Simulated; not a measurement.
```yaml
crystal:
  periodic: [false, false, false]
  atoms:
    - {symbol: O, position_ang: [5.440575, 1.012804, -0.143443]}
    - {symbol: C, position_ang: [4.860261, -0.019113, -0.495073]}
    - {symbol: C, position_ang: [3.431611, -0.237183, -0.521201]}
    - {symbol: C, position_ang: [2.520955, 0.785618, -0.132572]}
    - {symbol: C, position_ang: [1.155941, 0.570640, -0.140715]}
    - {symbol: C, position_ang: [0.596610, -0.681858, -0.540158]}
    - {symbol: C, position_ang: [-0.830289, -0.987392, -0.631650]}
    - {symbol: O, position_ang: [-1.242050, -1.966798, -1.298938]}
    - {symbol: C, position_ang: [-1.849627, -0.142031, 0.063898]}
    - {symbol: C, position_ang: [-1.632081, 0.561603, 1.269209]}
    - {symbol: C, position_ang: [-2.667694, 1.260955, 1.892676]}
    - {symbol: C, position_ang: [-3.952936, 1.280644, 1.334345]}
    - {symbol: C, position_ang: [-4.191700, 0.562636, 0.153095]}
    - {symbol: C, position_ang: [-3.162298, -0.146393, -0.461112]}
    - {symbol: C, position_ang: [1.515297, -1.684404, -0.977883]}
    - {symbol: C, position_ang: [2.878947, -1.473363, -0.954225]}
    - {symbol: H, position_ang: [5.456752, -0.915514, -0.841278]}
    - {symbol: H, position_ang: [2.941639, 1.753879, 0.158105]}
    - {symbol: H, position_ang: [0.489059, 1.396865, 0.121108]}
    - {symbol: H, position_ang: [-0.647134, 0.527623, 1.741638]}
    - {symbol: H, position_ang: [-2.472626, 1.786992, 2.833978]}
    - {symbol: H, position_ang: [-4.761671, 1.834344, 1.822370]}
    - {symbol: H, position_ang: [-5.195940, 0.554576, -0.286309]}
    - {symbol: H, position_ang: [-3.332283, -0.738165, -1.364882]}
    - {symbol: H, position_ang: [1.085911, -2.628344, -1.325397]}
    - {symbol: H, position_ang: [3.564781, -2.268608, -1.275568]}
basis:
  gaussian: {orbitals: def2-TZVP, initial_orbitals: start.molden}
total_charge: -1
magnetization: {spin_polarized: true, initial_magnetization: 1}
hamiltonian: {xc: pbe0, dispersion: d4}
scf: {omitted_lower_state_checks: [starts]}
output: {orbitals: {seedname: orbitals}}
```

The file start.molden holds the orbitals of an earlier run on this structure, at another level or in another basis.

```sh
$ dft run in.yaml --threads 4 --pin off --events-out ev --progress --plain --max-ram 9574MiB
```

(1) Does this run fit into the memory that it is given?

## Answers

(1) No. It has 556 basis functions, and the program plans for 9.40 GiB where 9.34 GiB are given.

Cost: the PBE0-D4/def2-TZVP single point behind this (26 atoms in its input) lasted 17 s of wall time on 4 threads of Arm Neoverse V1. The host was shared with other jobs. The program was a development build.
